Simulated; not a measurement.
Reactions of `C[O][Cd][F]`.

Computed with an electronic-structure code on PBE0-D4/def2-TZVP structures; ΔE is electronic, products minus reactants. CCSD(T)/CBS adds triple-zeta CCSD(T) − MP2 to the extrapolated MP2 energy (def2 sets, frozen cores). This one scheme is used for every species. Functionals use def2-TZVPP. B3LYP here is the variant with VWN-RPA as its local correlation; programs differ in this. def2 core potentials past Kr. For Br, Cd, Ga, Ge outer-core shells are correlated without core-valence functions, which leaves a few kJ/mol of doubt a bond. Scalar relativity is left out up to krypton. Each species was taken in one conformer, which may not be the lowest.

```csv
reaction,CCSD(T)/CBS(def2) (kJ/mol)
`C[O][Cd][F]` + `[F][Ga]([F])[Cl]` → `C[O][Cd][Cl]` + `[F][Ga]([F])[F]`,-47
`C[O][Cd][F]` + `F[SiH2]N[SiH3]` → `CN([SiH3])[SiH2]F` + `[OH][Cd][F]`,-26
`C[O][Cd][F]` + silanol → `[OH][Cd][F]` + `CO[SiH3]`,-12
`C[O][Cd][F]` + `[Cl][Al]([Cl])[Br]` → `[F][Cd][Br]` + `C[O][Al]([Cl])[Cl]`,?
`C[O][Cd][F]` + `O[SiH](F)S` → `C[O][Cd][OH]` + `F[SiH](F)S`,-7
`C[O][Cd][F]` + `C[O][GeH]([F])[SH]` → `C[O][GeH]([F])[S]C` + `[OH][Cd][F]`,?
`C[O][Cd][F]` + `CC(=N)S` → `[F][Cd][SH]` + `COC(C)=N`,-132
`C[O][Cd][F]` + `[CH3][AlH][CH2]F` → `[F][Cd][F]` + `CO[CH2][AlH][CH3]`,-50
```

Task: Fill in the missing values. (Estimate.)

Result: The calculation gave: `C[O][Cd][F]` + `[Cl][Al]([Cl])[Br]` → `[F][Cd][Br]` + `C[O][Al]([Cl])[Cl]`: -126.6 kJ/mol; `C[O][Cd][F]` + `C[O][GeH]([F])[SH]` → `C[O][GeH]([F])[S]C` + `[OH][Cd][F]`: -56.7 kJ/mol.

Largest T1 diagnostic: 0.018, for `[F][Cd][F]`.

Wall times of runs on species here (3 to 14 atoms): PBE0-D4/def2-TZVPP single point (23 runs), 0.7 to 7 s each on 2 to 4 threads, plus one NVIDIA H100 GPU for one of the runs; PBE0-D4/def2-TZVP vibrational analysis (19 runs), 13 s to 3.9 min each on 2 to 4 threads, plus one NVIDIA H100 GPU for one of the runs. They ran on various AMD EPYC, Arm Neoverse and Intel Xeon processors (where recorded). Some hosts and some GPUs were shared with other jobs. The program was a development build.
